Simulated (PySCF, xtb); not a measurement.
C2H7NOSi2, SMILES O[SiH2]C1=NC[SiH2]1. One conformer was computed; it need not be the lowest.

Harmonic wavenumbers (cm⁻¹) from xtb 6.7.1 with GFN2-xTB at its own minimum, in rising order: 50, 106, 162, 228, 235, 280, 428, 439, 451, 568, 569, 589, 597, 698, 721, 743, 748, 794, 853, 908, 1012, 1048, 1068, 1200, 1449, 1576, 2246, 2270, 2277, 2279, 2953, 2972, 3621.

Problem. What does B3LYP-D3(BJ)/def2-SVP run with PySCF give at its own minimum? (Estimate from the structure and the level; the computed values follow.)

Solution. 69, 139, 171, 217, 281, 430, 470, 481, 548, 581, 672, 701, 731, 776, 810, 835, 897, 945, 953, 997, 1025, 1062, 1118, 1194, 1414, 1579, 2206, 2216, 2219, 2228, 3054, 3107, 3687. Paired by order, the mean absolute difference is 66 cm⁻¹ and the zero-point energies are 51.7 and 54.1 kcal/mol.
